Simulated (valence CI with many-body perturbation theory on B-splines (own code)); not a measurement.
Fm³⁴⁺: key properties

Method: relativistic CI+MBPT: six valence electrons over a frozen Dirac-Fock core [Kr] 4d10 4f14, radial functions for each j: 9 s, 9 p, 8 d, 6 f, 3 g, 1 h, with the one-electron correlation potential Σ1, the two-electron term Σ2, the three-electron term Σ3, Breit, model QED; selected CI, second order for the rest, scaled by the run's own slope (own B-spline code, finite nucleus).

The last digits are not significant, and no measured levels were compared; by estimate large intervals hold to a few tenths of a per cent, small ones and those within an open d or f shell to about a per cent. Among the levels kept, up to 320 cm⁻¹ of a level comes from second order outside the variational space, and about a tenth of that is noise between levels of different J, which matters for small intervals. The list stops below the first excitations out of the core.

Levels are named by their leading jj configuration (3d3/2^4 stands for four electrons in 3d with j = 3/2), which in mixed levels can hold well under half, so a name can repeat and another be missing.

Rates and lifetimes use the calculated energies. Strong lines usually hold to 10 to 20 %, long lifetimes can be off by a factor of two.

Q: What is the ground level?

A: (5s^2 5p1/2^2 5p3/2^2) J=2, composition 68 % 5s2 5p4 3P + 31 % 5s2 5p4 1D, g = 1.339.

Q: What is the ionisation energy?

A: 1187.4 eV; NIST lists 1190 ± 60 eV (theoretical).

Q: How well does LS coupling describe the low levels?

A: Among the lowest 14 levels the leading LS term, summed over configurations, holds 55 % on average. For single configurations the figures are 54 % in LS and 97 % in jj coupling. Terms mix most in the J = 3 level at 1056000 cm⁻¹, where the leading one holds 28 %.

Q: Name the longest-lived excited levels whose lifetime is computed, and their main decay.

A: (5s^2 5p1/2^2 5p3/2^2) J=0 at 51372 cm⁻¹ lives 220 ms, mostly by E2 to (5s^2 5p1/2^2 5p3/2^2) J=2; (5s^2 5p1/2^2 5p3/2 5d5/2) J=4 at 1213800 cm⁻¹ lives 18.8 μs, mostly by M1 to (5s^2 5p1/2^2 5p3/2 5d3/2) J=3; (5s^2 5p1/2^2 5p3/2 5d3/2) J=0 at 1048800 cm⁻¹ lives 10.9 μs, mostly by E1 to (5s^2 5p1/2 5p3/2^3) J=1.

Q: Where does the other parity begin?

A: At (5s^2 5p1/2^2 5p3/2 5d3/2) J=2, 1033500 cm⁻¹.

Q: What are the static dipole polarisabilities of the lowest levels?

A: (5s^2 5p1/2^2 5p3/2^2) J=2 0.0991; (5s^2 5p1/2^2 5p3/2^2) J=0 0.0992 bohr³, of which the core gives 0.0164.

Q: Among levels below 1924700 cm⁻¹, which E1 lines absorb most strongly from the ground level?

A: to (5s^2 5p1/2^2 5p3/2 5d5/2) J=3 at 7.724 nm, f = 0.923; to (5s 5p1/2^2 5p3/2^3) J=2 at 6.015 nm, f = 0.338; to (5s 5p1/2^2 5p3/2^3) J=1 at 5.772 nm, f = 0.235.

The calculation behind this took 7 min (wall time) on one thread of Intel Xeon at 2.3 GHz. The host was shared, so the time is rough.
